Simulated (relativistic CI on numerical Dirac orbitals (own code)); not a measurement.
Th XLIX: sensitivity of the levels to the model

Base calculation: Dirac-Coulomb-Breit CI, orbitals from a KLI potential per configuration, a model potential for QED, unscaled Slater integrals.

CI space (outside the closed core [Ar] 3d10): 4s2.4p6.4d6, 4s2.4p6.4d5.4f, 4s2.4p5.4d7, 4s2.4p4.4d8, 4s.4p6.4d7, 4s.4p6.4d6.4f, 4p6.4d8, 4s.4p5.4d8, 4s2.4p6.4d5.5s, 4s2.4p6.4d5.5d, 4s2.4p4.4d7.5s, 4s2.4p6.4d4.5s2, 4s.4p6.4d6.5s, 4s2.4p6.4d5.6s, 4p6.4d7.5s, 4s.4p6.4d5.5s2. Levels of other configurations are missing.

The lowest level and the first level of each name with at least 55 % of one term (blank where a level has no safe partner in the second run):

```csv
Level,Base (cm⁻¹),Shift (cm⁻¹)
4s2.4p6.4d6 3F_4,0,0
4s2.4p6.4d6 3P_0,107215,-2042
4s2.4p6.4d6 5D_3,373576,+6475
4s2.4p6.4d6 3G_5,418780,+8655
4s2.4p6.4d6 3H_6,422735,+9940
4s2.4p6.4d6 3P_1,506952,+5367
4s2.4p6.4d6 3F_3,516911,+6570
4s2.4p6.4d6 5D_2,770280,+12935
4s2.4p6.4d6 5D_0,780957,+12287
4s2.4p6.4d6 3H_5,822997,+15899
4s2.4p6.4d6 1I_6,841743,+17404
4s2.4p6.4d6 1D_2,1009229,+13029
4s2.4p6.4d6 1S_0,1082284,+11947
4s2.4p5.4d7 5G°_6,2181637,+15126
```

At this charge energies of transitions that change n are usually good to better than 1 %, and those within a shell (Δn = 0) to a few per cent.

**Question.** One thing was changed in a second run, which moved the levels as shown. Which?
A. only the first configuration
B. valence Slater integrals scaled by 0.9
C. QED terms removed
D. configuration mixing switched off
E. Breit term removed

**Answer.** E. Breit term removed. The Breit term mainly narrows fine-structure intervals, so removing it widens them.

LS names give the leading component of a level, which can be under half, so a name can repeat, a term be missing and a line seem to break the LS rules.

Time and hardware: of two timed runs behind this, the shorter needed 2.1 s of wall time and the longer 2.6 s, on one thread (processor not recorded).
